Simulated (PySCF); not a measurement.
**Telling isomers of C5H5FN2 apart by NMR**

PySCF calculation with GIAO PBE0/pcSseg-1 shieldings and structure optimised with GFN2-xTB; a single conformation, fast rotation and ring inversion assumed for equivalent nuclei, non-relativistic, no solvent model.

References, each an isolated molecule treated in the same way: 1H (σref 31.72), 13C (σref 186.93) vs TMS. Splittings of carbon signals by F and P are missing where no couplings were computed. Where no couplings were computed, multiplicities follow the n + 1 count of equivalent neighbours, and m marks all less simple cases (inequivalent or close neighbours, rings, F or P nearby). Shifts are as computed. Against solution values, carbons near 30 ppm lie about +3 ppm off and those near 130 ppm about +5 ppm. Of 1211 compounds with measured shifts, 218 miss one by over three times the rms of a fit or turn the order of signals round; such compounds aren't used in these exercises. OH and NH positions are gas-phase values without hydrogen bonding to other molecules.

(1) Tabulate the signals of `Cc1nccnc1F`, `C=Cc1cnc(F)[nH]1`, `F/C=C\c1ccn[nH]1`, `Nc1cncc(F)c1`, `C=Cn1ccc(F)n1`, `FCc1ccnnc1` and their relative energies.

(2) What is the quickest way to tell C=Cc1cnc(F)[nH]1 from FCc1ccnnc1?

(3) What is the quickest way to tell Cc1nccnc1F from F/C=C\c1ccn[nH]1?

(4) What is the quickest way to tell C=Cn1ccc(F)n1 from FCc1ccnnc1?

## Answers

(1) 
| SMILES | carbon types | δC | δH | E rel. (kcal/mol) |
| --- | --- | --- | --- | --- |
| Cc1nccnc1F | 2×C 2×CH 1×CH3 | 169.4, 148.3, 146.9, 146.1, 22.3 | 8.61 (d, 1H), 8.35 (m, 1H), 2.78 (s, 3H) | 0.0 |
| C=Cc1cnc(F)[nH]1 | 2×C 2×CH 1×CH2 | 157.7, 132.4, 132.2, 131.1, 110.9 | 7.90 (br s, 1H), 6.88 (m, 1H), 6.70 (m, 1H), 5.26 (m, 1H), 5.21 (m, 1H) | 12.1 |
| F/C=C\c1ccn[nH]1 | 1×C 4×CH | 157.8, 142.9, 139.2, 112.0, 107.3 | 10.37 (br s, 1H), 7.64 (m, 1H), 6.99 (m, 1H), 6.33 (m, 1H), 5.98 (m, 1H) | 21.9 |
| Nc1cncc(F)c1 | 2×C 3×CH | 170.2, 148.2, 134.7, 132.0, 109.9 | 8.12 (m, 1H), 8.04 (s, 1H), 6.62 (m, 1H), 3.53 (br s, 2H) | 1.2 |
| C=Cn1ccc(F)n1 | 1×C 3×CH 1×CH2 | 174.8, 137.1, 134.0, 108.1, 98.6 | 7.12 (m, 1H), 6.79 (m, 1H), 6.37 (m, 1H), 5.99 (m, 1H), 5.15 (m, 1H) | 28.3 |
| FCc1ccnnc1 | 1×C 3×CH 1×CH2 | 155.9, 150.8, 142.4, 124.4, 84.0 | 9.66 (d, 1H), 9.34 (m, 1H), 7.64 (m, 1H), 5.91 (m, 2H) | 30.6 |

Energies are electronic energies at PBE0/pcSseg-1 on these geometries, without zero-point or thermal terms, each for the one conformer computed, which needn't be the lowest.

(2) Both give the same number of carbon signals, but DEPT or the intensities differ. The first has a terminal =CH2 carbon at 110.9 ppm, the second an sp3 CH2 bonded to F, on an aromatic ring at 84.0 ppm. Their most deshielded carbons lie at 157.7 and 155.9 ppm. In the proton spectra the most deshielded non-exchanging signals are 6.88 (m, 1H) and 9.66 (d, 1H).

(3) Both give the same number of carbon signals, but DEPT or the intensities differ. The first has a methyl carbon on an aromatic ring (CH3) at 22.3 ppm, the second an alkene CH at 107.3 ppm. Their most deshielded carbons lie at 169.4 and 157.8 ppm. In the proton spectra the most deshielded non-exchanging signals are 8.61 (d, 1H) and 7.64 (m, 1H).

(4) Both give the same number of carbon signals, with the same numbers of each carbon type, so the positions decide. The first has an aromatic carbon bearing fluorine (C) at 174.8 ppm, the second a substituted aromatic carbon (C) at 142.4 ppm. Their most deshielded carbons lie at 174.8 and 155.9 ppm. In the proton spectra the most deshielded non-exchanging signals are 7.12 (m, 1H) and 9.66 (d, 1H).

Timing: 6 timed runs behind this (PBE0/pcSseg-1 NMR shielding; inputs of 13 atoms) needed 18 to 50 s of wall time each (median 32 s), on one thread of Arm Neoverse N1 or Intel Xeon 6975P-C (where recorded). Some hosts were shared with other jobs.
